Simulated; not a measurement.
Problem. Isoelectronic series with 12 electrons, all held in the configuration [Ne] 3s2, which need not be the ground one along the series. Calculated with a radial shooting solver on a logarithmic mesh with Libxc functionals: Dirac Kohn-Sham, BLYP, spin-unpolarised, spherical densities, point nucleus. Total energies (hartree) and orbital eigenvalues (hartree):

ion,E (hartree),3s1/2,2p3/2,2p1/2,2s1/2
Ni16+,-1393.88169,-20.37403,-51.04440,-51.70648,-56.11714
Kr24+,-2413.86443,-41.62509,-99.91955,-101.9678,-108.0930
Ru32+,-3728.91665,-70.57890,-164.9795,-169.9721,-177.9175
Te40+,-5353.50946,-107.6115,-246.3605,-256.8302,-266.7377
Nd48+,-7306.9997,-153.2361,-344.2433,-364.0594,-376.1178
Er56+,-9615.1293,-208.1405,-458.8513,-493.7087,-508.1683
Os64+,-12312.3715,-273.2468,-590.4502,-648.5570,-665.7531
U80+,-19081.3144,-439.5783,-905.8843,-1050.791,-1075.022
Fm88+,-23316.2734,-545.1035,-1090.437,-1311.696,-1340.719

Estimate the row of Po72+.

Solution. E (hartree) -15445.7401; 3s1/2 -349.8090; 2p3/2 -739.3465; 2p1/2 -832.4369; 2s1/2 -852.8277.

Time and hardware: 10 timed runs behind this took 0.06 to 0.07 s of wall time each (median 0.06 s), on one thread (processor not recorded).
